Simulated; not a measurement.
## Nudged elastic band run: CH8AlFO2

Input file:

```yaml
crystal:
  periodic: [false, false, false]
  atoms:
    - { symbol: Al, position_ang: [-1.154921, 0.864712, 0.017977] }
    - { symbol: O, position_ang: [0.518834, 0.11865, -0.593057] }
    - { symbol: C, position_ang: [0.64002, -1.018727, -1.460442] }
    - { symbol: H, position_ang: [-2.244068, -0.114594, -0.632321] }
    - { symbol: H, position_ang: [-1.147342, 2.448534, -0.224973] }
    - { symbol: H, position_ang: [0.511983, 0.135042, 1.862365] }
    - { symbol: O, position_ang: [-0.759384, 0.487495, 1.77548] }
    - { symbol: H, position_ang: [1.137002, 0.011552, 0.243828] }
    - { symbol: F, position_ang: [1.524184, -0.117663, 1.615691] }
    - { symbol: H, position_ang: [-0.253199, -1.065166, -2.110793] }
    - { symbol: H, position_ang: [0.7029, -1.955435, -0.869751] }
    - { symbol: H, position_ang: [1.547236, -0.915704, -2.088366] }
    - { symbol: H, position_ang: [-1.023244, 1.121305, 2.464361] }
basis:
  gaussian: { orbitals: def2-SVP }
hamiltonian:
  xc: pbe
neb:
  order_check: false
  images: 7
  f_tol: 0.05
  max_iterations: 60
  final_atoms:
    - { symbol: Al, position_ang: [-1.21336982, 0.72664231, 0.08931819] }
    - { symbol: O, position_ang: [0.50620746, 0.08135643, -0.53405607] }
    - { symbol: C, position_ang: [0.65721614, -0.92308343, -1.54646757] }
    - { symbol: H, position_ang: [-2.20648338, -0.47601907, -0.27843656] }
    - { symbol: H, position_ang: [-1.42851074, 2.23060341, -0.42068674] }
    - { symbol: H, position_ang: [0.51751249, 0.13653335, 1.93853573] }
    - { symbol: O, position_ang: [-0.67669277, 0.70690534, 1.84320758] }
    - { symbol: H, position_ang: [1.07570886, -0.1412528, 0.31405215] }
    - { symbol: F, position_ang: [1.44422694, -0.33192292, 1.68771943] }
    - { symbol: H, position_ang: [0.12128311, -0.5889141, -2.45507127] }
    - { symbol: H, position_ang: [0.23748535, -1.89769254, -1.21958052] }
    - { symbol: H, position_ang: [1.73143442, -1.04031572, -1.79053546] }
    - { symbol: H, position_ang: [-0.76601705, 1.51716072, 2.3720001] }
  initial_path:
    images:
      - { positions_ang: [[-1.154921, 0.864712, 0.017977], [0.518834, 0.11865, -0.593057], [0.64002, -1.018727, -1.460442], [-2.244068, -0.114594, -0.632321], [-1.147342, 2.448534, -0.224973], [0.511983, 0.135042, 1.862365], [-0.759384, 0.487495, 1.77548], [1.137002, 0.011552, 0.243828], [1.524184, -0.117663, 1.615691], [-0.253199, -1.065166, -2.110793], [0.7029, -1.955435, -0.869751], [1.547236, -0.915704, -2.088366], [-1.023244, 1.121305, 2.464361]] }
      - { positions_ang: [[-1.22121762, 0.87546806, 0.00044824], [0.48399811, 0.04221656, -0.59549977], [0.67620342, -1.02670517, -1.50248548], [-2.34580762, -0.08474292, -0.51575454], [-1.20024381, 2.41574843, -0.32917506], [0.50998235, 0.18125751, 1.88597782], [-0.72895143, 0.58522311, 1.82633477], [1.12619123, -0.06574442, 0.29358113], [1.51681597, -0.14930131, 1.60568754], [-0.14184746, -1.01419045, -2.21432939], [0.68794309, -1.98993025, -0.98467405], [1.62062115, -0.90677027, -2.03078077], [-0.98368637, 1.13747211, 2.56066857]] }
      - { positions_ang: [[-1.28751425, 0.88622412, -0.01708053], [0.44916222, -0.03421688, -0.59794255], [0.71238684, -1.03468334, -1.54452897], [-2.44754725, -0.05489183, -0.39918808], [-1.25314561, 2.38296285, -0.43337711], [0.50798169, 0.22747302, 1.90959065], [-0.69851886, 0.68295123, 1.87718953], [1.11538045, -0.14304084, 0.34333425], [1.50944794, -0.18093961, 1.59568408], [-0.03049592, -0.9632149, -2.31786578], [0.67298619, -2.0244255, -1.0995971], [1.69400629, -0.89783655, -1.97319555], [-0.94412874, 1.15363922, 2.65697615]] }
      - { positions_ang: [[-1.35381087, 0.89698018, -0.03460929], [0.41432633, -0.11065032, -0.60038532], [0.74857026, -1.04266151, -1.58657245], [-2.54928687, -0.02504075, -0.28262163], [-1.30604742, 2.35017728, -0.53757917], [0.50598104, 0.27368854, 1.93320347], [-0.66808629, 0.78067934, 1.9280443], [1.10456968, -0.22033726, 0.39308738], [1.50207992, -0.21257792, 1.58568063], [0.08085562, -0.91223935, -2.42140217], [0.65802928, -2.05892074, -1.21452014], [1.76739144, -0.88890282, -1.91561032], [-0.90457112, 1.16980633, 2.75328372]] }
      - { positions_ang: [[-1.42010749, 0.90773624, -0.05213805], [0.37949044, -0.18708375, -0.60282809], [0.78475368, -1.05063967, -1.62861593], [-2.65102649, 0.00481033, -0.16605517], [-1.35894923, 2.3173917, -0.64178123], [0.50398039, 0.31990405, 1.9568163], [-0.63765372, 0.87840745, 1.97889907], [1.09375891, -0.29763368, 0.4428405], [1.49471189, -0.24421622, 1.57567717], [0.19220716, -0.8612638, -2.52493857], [0.64307237, -2.09341599, -1.32944319], [1.84077658, -0.8799691, -1.8580251], [-0.86501349, 1.18597344, 2.84959129]] }
      - { positions_ang: [[-1.36842308, 0.86246276, -0.01677399], [0.41116969, -0.11997371, -0.58563509], [0.75286929, -1.01875061, -1.60807884], [-2.53989072, -0.11539702, -0.19415052], [-1.37633961, 2.29569463, -0.5865076], [0.50736341, 0.27406137, 1.95224615], [-0.64741348, 0.83553193, 1.9449762], [1.0892464, -0.25853846, 0.41064341], [1.48209065, -0.2661429, 1.60368773], [0.17447615, -0.79317637, -2.50747174], [0.54167562, -2.04448513, -1.30197752], [1.81344104, -0.92005575, -1.84115269], [-0.84026438, 1.26877026, 2.7301935]] }
      - { positions_ang: [[-1.31673866, 0.81718927, 0.01859007], [0.44284895, -0.05286366, -0.56844208], [0.72098491, -0.98686155, -1.58754175], [-2.42875494, -0.23560437, -0.22224586], [-1.39372998, 2.27399756, -0.53123398], [0.51074644, 0.2282187, 1.94767601], [-0.65717324, 0.7926564, 1.91105332], [1.08473388, -0.21944324, 0.37844633], [1.46946942, -0.28806957, 1.6316983], [0.15674513, -0.72508895, -2.49000492], [0.44027886, -1.99555426, -1.27451186], [1.7861055, -0.96014241, -1.82428028], [-0.81551527, 1.35156708, 2.6107957]] }
      - { positions_ang: [[-1.26505424, 0.77191579, 0.05395413], [0.4745282, 0.01424639, -0.55124908], [0.68910052, -0.95497249, -1.56700466], [-2.31761916, -0.35581172, -0.25034121], [-1.41112036, 2.25230049, -0.47596036], [0.51412946, 0.18237603, 1.94310587], [-0.666933, 0.74978087, 1.87713045], [1.08022137, -0.18034802, 0.34624924], [1.45684818, -0.30999624, 1.65970886], [0.13901412, -0.65700152, -2.47253809], [0.33888211, -1.9466234, -1.24704619], [1.75876996, -1.00022906, -1.80740787], [-0.79076616, 1.4343639, 2.4913979]] }
      - { positions_ang: [[-1.21336982, 0.72664231, 0.08931819], [0.50620746, 0.08135643, -0.53405607], [0.65721614, -0.92308343, -1.54646757], [-2.20648338, -0.47601907, -0.27843656], [-1.42851074, 2.23060341, -0.42068674], [0.51751249, 0.13653335, 1.93853573], [-0.67669277, 0.70690534, 1.84320758], [1.07570886, -0.1412528, 0.31405215], [1.44422694, -0.33192292, 1.68771943], [0.12128311, -0.5889141, -2.45507127], [0.23748535, -1.89769254, -1.21958052], [1.73143442, -1.04031572, -1.79053546], [-0.76601705, 1.51716072, 2.3720001]] }
```

Launched with:

```bash
$ dft run input.yaml --threads 2 --pin off --max-ram 3072MiB --backend cpu --events-out ev --progress --plain --runs-dir out
```

Output, in part (warnings, iteration lines, the closing report on the highest movable image, with atoms numbered from 0):

```
NEB end point (image 0): max|allowed force component| = 1.398e-2 eV/Å (the criterion of neb.relax_end_points is 1.000e-2)
NEB end point (image 8): max|allowed force component| = 2.137e-2 eV/Å (the criterion of neb.relax_end_points is 1.000e-2)
NEB iter   1: max|band force component| = 4.347e0 eV/Å  barrier→ = 1.2746 eV  barrier← = 1.2746 eV  Δτ_max = 0.2000 Å  (242 SCF iters)
NEB iter   2: max|band force component| = 1.564e0 eV/Å  barrier→ = 0.3113 eV  barrier← = 0.3113 eV  Δτ_max = 0.2000 Å  (210 SCF iters)
NEB iter   3: max|band force component| = 1.288e0 eV/Å  barrier→ = 0.1694 eV  barrier← = 0.1694 eV  Δτ_max = 0.1988 Å  (215 SCF iters)
NEB iter   4: max|band force component| = 3.776e-1 eV/Å  barrier→ = 0.0669 eV  barrier← = 0.0669 eV  CI = image 4  Δτ_max = 0.1423 Å  (209 SCF iters)
NEB iter   5: max|band force component| = 3.253e-1 eV/Å  barrier→ = 0.0639 eV  barrier← = 0.0639 eV  CI = image 4  Δτ_max = 0.0714 Å  (207 SCF iters)
NEB iter   6: max|band force component| = 2.294e-1 eV/Å  barrier→ = 0.0467 eV  barrier← = 0.0467 eV  CI = image 4  Δτ_max = 0.0725 Å  (208 SCF iters)
NEB iter   7: max|band force component| = 1.998e-1 eV/Å  barrier→ = 0.0314 eV  barrier← = 0.0314 eV  CI = image 4  Δτ_max = 0.0721 Å  (209 SCF iters)
NEB iter   8: max|band force component| = 1.700e-1 eV/Å  barrier→ = 0.0195 eV  barrier← = 0.0195 eV  CI = image 4  Δτ_max = 0.0713 Å  (207 SCF iters)
NEB iter   9: max|band force component| = 6.840e-1 eV/Å  barrier→ = 0.0190 eV  barrier← = 0.0190 eV  CI = image 3  Δτ_max = 0.0357 Å  (205 SCF iters)
NEB iter  10: max|band force component| = 1.039e0 eV/Å  barrier→ = 0.0258 eV  barrier← = 0.0257 eV  CI = image 5  Δτ_max = 0.0179 Å  (207 SCF iters)
NEB iter  11: max|band force component| = 7.370e-1 eV/Å  barrier→ = 0.0173 eV  barrier← = 0.0173 eV  CI = image 5  Δτ_max = 0.0359 Å  (208 SCF iters)
NEB iter  12: max|band force component| = 4.087e-1 eV/Å  barrier→ = 0.0083 eV  barrier← = 0.0083 eV  CI = image 6  Δτ_max = 0.0357 Å  (205 SCF iters)
NEB iter  13: max|band force component| = 1.848e-1 eV/Å  barrier→ = 0.0055 eV  barrier← = 0.0055 eV  CI = image 3  Δτ_max = 0.0716 Å  (207 SCF iters)
NEB iter  14: max|band force component| = 9.297e-2 eV/Å  barrier→ = 0.0047 eV  barrier← = 0.0047 eV  CI = image 3  Δτ_max = 0.0637 Å  (207 SCF iters)
NEB iter  15: max|band force component| = 7.928e-2 eV/Å  barrier→ = 0.0031 eV  barrier← = 0.0031 eV  CI = image 3  Δτ_max = 0.0691 Å  (198 SCF iters)
NEB iter  16: max|band force component| = 5.891e-2 eV/Å  barrier→ = 0.0023 eV  barrier← = 0.0023 eV  CI = image 4  Δτ_max = 0.1428 Å  (197 SCF iters)
NEB iter  17: max|band force component| = 2.391e-1 eV/Å  barrier→ = 0.0040 eV  barrier← = 0.0040 eV  CI = image 2  Δτ_max = 0.0365 Å  (200 SCF iters)
NEB iter  18: max|band force component| = 3.526e-1 eV/Å  barrier→ = 0.0033 eV  barrier← = 0.0033 eV  CI = image 2  Δτ_max = 0.0183 Å  (201 SCF iters)
NEB iter  19: max|band force component| = 2.480e-1 eV/Å  barrier→ = 0.0020 eV  barrier← = 0.0020 eV  CI = image 2  Δτ_max = 0.0365 Å  (202 SCF iters)
NEB iter  20: max|band force component| = 2.920e-1 eV/Å  barrier→ = 0.0034 eV  barrier← = 0.0034 eV  CI = image 3  Δτ_max = 0.0182 Å  (200 SCF iters)
NEB iter  21: max|band force component| = 1.113e-1 eV/Å  barrier→ = 0.0012 eV  barrier← = 0.0012 eV  CI = image 3  Δτ_max = 0.0365 Å  (197 SCF iters)
NEB iter  22: max|band force component| = 6.061e-2 eV/Å  barrier→ = 0.0014 eV  barrier← = 0.0014 eV  CI = image 6  Δτ_max = 0.0365 Å  (201 SCF iters)
NEB iter  23: max|band force component| = 7.788e-2 eV/Å  barrier→ = 0.0014 eV  barrier← = 0.0014 eV  CI = image 3  Δτ_max = 0.0183 Å  (201 SCF iters)
NEB iter  24: max|band force component| = 4.438e-2 eV/Å  barrier→ = 0.0006 eV  barrier← = 0.0006 eV  CI = image 3  Δτ_max = 0.0258 Å  (193 SCF iters)
NEB iter  25: max|band force component| = 1.880e-1 eV/Å  barrier→ = 0.0005 eV  barrier← = 0.0005 eV  CI = image 4  Δτ_max = 0.0364 Å  (29 SCF iters)
NEB iter  26: max|band force component| = 3.548e-2 eV/Å  barrier→ = 0.0006 eV  barrier← = 0.0006 eV  CI = image 4  Δτ_max = 0.0000 Å  (390 SCF iters)
Total energy: -14556.89523435 eV, -534.9560328443 hartree
Atom 0 at    -1.177304     0.809461     0.040832 Å, force     0.003719    -0.000534    -0.002143 eV/Å
Atom 1 at     0.516646     0.087243    -0.553196 Å, force     0.002576     0.005603     0.002231 eV/Å
Atom 2 at     0.650832    -0.980504    -1.501103 Å, force     0.001743    -0.005585     0.000896 eV/Å
Atom 3 at    -2.232831    -0.274182    -0.488241 Å, force    -0.003234     0.003046     0.000738 eV/Å
Atom 4 at    -1.255244     2.364116    -0.340682 Å, force    -0.002580     0.000278     0.002922 eV/Å
Atom 5 at     0.506445     0.136236     1.908436 Å, force     0.007806    -0.001842    -0.000536 eV/Å
Atom 6 at    -0.726843     0.605589     1.810071 Å, force    -0.003420    -0.010182     0.001018 eV/Å
Atom 7 at     1.108062    -0.079922     0.294358 Å, force    -0.003791    -0.000268    -0.011799 eV/Å
Atom 8 at     1.481097    -0.233381     1.665945 Å, force    -0.001636     0.002150     0.005137 eV/Å
Atom 9 at    -0.094432    -0.834493    -2.305339 Å, force     0.001289     0.001139     0.000193 eV/Å
Atom 10 at     0.471976    -1.966496    -1.023429 Å, force    -0.001311     0.000041     0.000519 eV/Å
Atom 11 at     1.667341    -0.959482    -1.942577 Å, force     0.000320    -0.000444     0.002182 eV/Å
Atom 12 at    -0.915745     1.325816     2.434923 Å, force    -0.001481     0.006597    -0.001358 eV/Å
Dipole moment:     0.153011    -0.113994    -0.099440 e Å
```

The run converged. The band force fell under the threshold earlier too, but the program's further tests of the path sent the band on. The top lies less than 8 meV above the higher end, about what the thresholds resolve: the motion is nearly free. A vibrational analysis at the climbing image gives no mode beyond 40i cm⁻¹: the surface is too flat there to confirm a saddle point.

Final band:

| image | path coordinate (Å) | energy (eV) |
| --- | --- | --- |
| 0 | 0.00 | 0.000 |
| 1 | 0.19 | 0.000 |
| 2 | 0.39 | 0.000 |
| 3 | 0.58 | 0.000 |
| 4 | 0.77 | 0.001 |
| 5 | 0.96 | 0.000 |
| 6 | 1.15 | 0.000 |
| 7 | 1.34 | 0.000 |
| 8 | 1.52 | 0.000 |

Time of the run: 2.4 min on 2 threads of AMD EPYC 9R45 96-Core Processor (Zen 5), on a shared host, peak memory 0.17 GiB.
